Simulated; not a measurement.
`C[CH](C)[Ga]([OH])[SH]` + CH₃OH → `C[O][Ga]([OH])[SH]` + propane  (ligand exchange at a Ga–C bond)

Program: an electronic-structure code. Geometries: PBE0-D4/def2-TZVP. ΔE: electronic, gas phase. CCSD(T)/CBS adds triple-zeta CCSD(T) − MP2 to the extrapolated MP2 energy (def2 sets, frozen cores). This one scheme is used for every species. Functionals use def2-TZVPP. B3LYP here is the variant with VWN-RPA as its local correlation; programs differ in this. For Ga outer-core shells are correlated without core-valence functions, which leaves a few kJ/mol of doubt a bond. Scalar relativity is left out up to krypton. Each species was taken in one conformer, which may not be the lowest.

`C[CH](C)[Ga]([OH])[SH]`:

```xyz
15

C     0.202    0.018   -1.782
C    -0.422    0.371   -0.436
C    -1.650   -0.479   -0.134
Ga    0.914    0.287    1.020
O     0.540   -0.112    2.728
S     3.064    0.670    0.739
H     1.064    0.648   -2.017
H    -0.527    0.142   -2.591
H     0.539   -1.022   -1.809
H    -0.729    1.425   -0.466
H    -2.398   -0.377   -0.928
H    -2.134   -0.193    0.804
H    -1.400   -1.542   -0.065
H    -0.384   -0.308    2.894
H     3.321    0.472    2.044
```

CH₃OH:

Z-matrix (Å, degrees):
```
C
O 1 1.409
H 1 1.097 2 112.4
H 1 1.090 2 107.0 3 -118.5
H 1 1.097 2 112.4 3 123.0
H 2 0.959 1 108.5 3 -61.6
```

`C[O][Ga]([OH])[SH]`:

Z-matrix (Å, degrees):
```
C
O 1 1.407
H 1 1.095 2 109.5
H 1 1.095 2 110.1 3 118.8
H 1 1.098 2 113.4 3 -120.3
Ga 2 1.774 1 123.3 3 128.0
S 6 2.185 2 122.0 1 -0.8
O 6 1.775 2 117.6 1 179.5
H 7 1.344 6 91.6 2 -179.1
H 8 0.961 6 112.6 2 -0.0
```

`CCC`:

Z-matrix (Å, degrees):
```
C
C 1 1.519
H 1 1.094 2 111.1
H 1 1.094 2 111.1 3 119.5
H 1 1.093 2 111.7 3 -120.3
C 2 1.519 1 112.7 3 -59.7
H 2 1.095 1 109.5 3 178.2
H 2 1.095 1 109.5 3 62.4
H 6 1.094 2 111.0 1 59.7
H 6 1.093 2 111.7 1 -180.0
H 6 1.094 2 111.1 1 -59.7
```

CCSD(T)/CBS gives -15.8 kcal/mol.

Problem. Another level gave -16.3 kcal/mol. Which?
A. HF/def2-TZVPP
B. B3LYP/def2-TZVPP
C. PBE/def2-TZVPP
D. PBE-D4/def2-TZVPP

Solution. C. PBE -16.3, PBE-D4 -15.3, HF/def2-TZVPP -22.8, B3LYP -18.9 kcal/mol.

Largest T1 diagnostic among the species: 0.014.

In def2-TZVPP, CCSD(T) changes the Hartree–Fock value by +5.2 kcal/mol (the triples alone add +0.6 kcal/mol) and MP2 changes it by +5.4 kcal/mol. The D4 term adds +1.6 kcal/mol with B3LYP and +1.0 kcal/mol with PBE0; it sums over pairs of atoms, weighted by their polarisabilities, and B3LYP, whose exchange is more repulsive, gets the larger term.

CCSD(T)/CBS has its own doubt, a few kJ/mol and more with outer-core shells, so smaller differences from it don't rank the levels.

Wall times of runs on species here (6 to 15 atoms): PBE-D4/def2-TZVPP single point (4 runs), 1.4 to 10 s each on 2 threads, plus one NVIDIA H100 GPU for one of the runs; PBE0-D4/def2-TZVPP single point (4 runs), 1.2 to 9.5 s each on 2 threads, plus one NVIDIA H100 GPU for one of the runs; PBE0-D4/def2-TZVP relaxation (4 runs), 6 to 91 s each on 2 threads, plus one NVIDIA H100 GPU for 2 of the runs; CCSD(T)/def2-TZVPP single point (4 runs), 6.5 to 55 s each on 2 threads, plus one NVIDIA H100 GPU for 2 of the runs; PBE0-D4/def2-TZVP vibrational analysis (2 runs), 29 s to 1.7 min each on 2 threads. The processor was AMD EPYC 7R13 (where recorded). Some hosts and some GPUs were shared with other jobs. The program was a development build.
